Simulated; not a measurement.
Reactions of C3H7NS (`CC(S)=CN`).

Computed with an electronic-structure code on PBE0-D4/def2-TZVP structures; ΔE is electronic, products minus reactants. CCSD(T)/CBS adds triple-zeta CCSD(T) − MP2 to the extrapolated MP2 energy (def2 sets, frozen cores). This one scheme is used for every species, atoms too. Double bonds are as drawn, so ΔE can hold a change between cis and trans. Open shells (•) are unrestricted, without spin–orbit coupling. Spin–orbit coupling would lower the free atoms: a little for C, S. For Se outer-core shells are correlated without core-valence functions, so the limit isn't a true one: a few kJ/mol of doubt a bond, and 10 to 20 or more in all where bonds break to atoms. Scalar relativity is left out up to krypton. Each species was taken in one conformer, which may not be the lowest.

Question: Order these by ΔE at CCSD(T)/CBS, lowest first. (Best estimate.)
A. `C/C(S)=C/N` + `C[SiH](N)O` → `CN[SiH](C)O` + `N/C=C\S`
B. `C/C(S)=C/N` + H–F → `N/C=C(/F)S` + CH₄
C. `C/C(S)=C/N` + H₂Se → `C/C(S)=C\[SeH]` + NH₃
D. `C/C(S)=C/N` → 3 C• + 7 H• + N• + S•
E. `C/C(S)=C/N` → `CNCC=S`
F. `C/C(S)=C/N` + SiH₄ → `C/C([SiH3])=C\N` + H₂S
G. `C/C(S)=C/N` + CH₃OH → `CO/C(S)=C/N` + CH₄
H. `C/C(S)=C/N` → `[CH2]` (triplet) + `N/C=C\S`

Answer: F (-9.2 kcal/mol), C (-0.9 kcal/mol), G (+6.5 kcal/mol), A (+11.5 kcal/mol), B (+13.8 kcal/mol), E (+15.8 kcal/mol), H (+106.1 kcal/mol), D (+1093.8 kcal/mol).

Largest T1 diagnostic: 0.014, for `CNCC=S`.

Wall times of runs on species here (2 to 14 atoms): PBE0-D4/def2-TZVP vibrational analysis (12 runs), 1.2 s to 3.7 min each on 2 to 4 threads; PBE0-D4/def2-TZVP relaxation (17 runs), 0.6 to 49 s each on 2 to 4 threads, plus one NVIDIA H100 GPU for one of the runs. They ran on various AMD EPYC, Arm Neoverse and Intel Xeon processors (where recorded). Some hosts and some GPUs were shared, so the times are rough. The program was a development build.
